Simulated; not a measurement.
A nudged elastic band was laid between two geometries of C2H7BO (11 atoms, charge 0, multiplicity 1).

Method: RKS revPBE-D4/6-31G*.

```yaml
movable_images: 5
climbing_image: yes
spring: 5.0 eV/Å²
optimiser: quadratic models (default)
start_path: through a guess of the saddle point
force_threshold: 0.05 eV/Å
iteration_limit: 60
end_points: relaxed
```

Initial state:

```xyz
11
Properties=species:S:1:pos:R:3
B -0.363 1.827 0.640
O 0.442 0.734 0.679
C -0.078 -0.590 0.414
C 0.490 -1.111 -0.904
H -1.549 1.717 0.404
H 0.172 2.889 0.852
H 0.240 -1.227 1.258
H -1.183 -0.562 0.391
H 0.149 -0.486 -1.748
H 1.592 -1.098 -0.884
H 0.154 -2.148 -1.081
```

Final state:

```xyz
11
Properties=species:S:1:pos:R:3
B -0.533 1.804 0.578
O 0.434 0.852 0.529
C 0.098 -0.554 0.460
C 0.486 -1.109 -0.908
H -1.707 1.497 0.592
H -0.151 2.949 0.608
H 0.669 -1.053 1.263
H -0.981 -0.692 0.658
H 1.556 -0.933 -1.108
H 0.296 -2.195 -0.946
H -0.102 -0.623 -1.705
```

(1) What changes between the two ends?

(2) Give the energies along the band, and the barrier.

(3) What is the geometry of the highest image?

(4) What are the harmonic wavenumbers there?

Results:

(1) No bond is made or broken. The dihedral O2–C3–C4–H9 goes from -64 to 56°. The two ends are copies of one structure, up to a mirror image or an exchange of like atoms.

(2) It converged. The highest image is number 3 of 0 to 6, 14.3 kJ/mol above the ends, which have the same energy within 2 meV. A vibrational analysis at the climbing image gives one clearly imaginary mode, 251i cm⁻¹: a first-order saddle point.

```csv
image,path coordinate (Å),energy (kJ/mol),dihedral O2–C3–C4–H9 (°)
0,0.00,0.0,-64
1,0.59,2.9,-47
2,1.18,10.3,-26
3,1.78,14.3,-3
4,2.35,10.4,18
5,2.93,3.2,39
6,3.51,0.0,56
```

(3) 
```xyz
11
Properties=species:S:1:pos:R:3:forces:R:3
B -0.534 1.840 0.612 0.00 -0.01 0.00
O 0.411 0.890 0.398 0.01 0.00 0.01
C 0.086 -0.522 0.421 0.01 0.00 0.00
C 0.492 -1.179 -0.915 -0.01 0.01 0.00
H -1.688 1.533 0.836 0.00 -0.01 -0.01
H -0.153 2.984 0.563 0.00 0.01 0.00
H 0.647 -0.956 1.267 0.00 0.01 -0.01
H -0.992 -0.644 0.627 -0.01 -0.01 0.00
H 0.879 -0.405 -1.598 0.00 0.00 0.00
H 1.284 -1.934 -0.781 0.00 -0.01 0.00
H -0.366 -1.666 -1.407 0.00 0.00 0.01
```

(4) 251i, 81, 334, 401, 499, 830, 853, 994, 1007, 1015, 1069, 1148, 1192, 1262, 1342, 1382, 1415, 1478, 1484, 1504, 2501, 2611, 2982, 3002, 3029, 3077, 3083 cm⁻¹.

The run took 2.5 min on 1 thread of Arm Neoverse V2, on a shared host, peak memory 0.11 GiB.
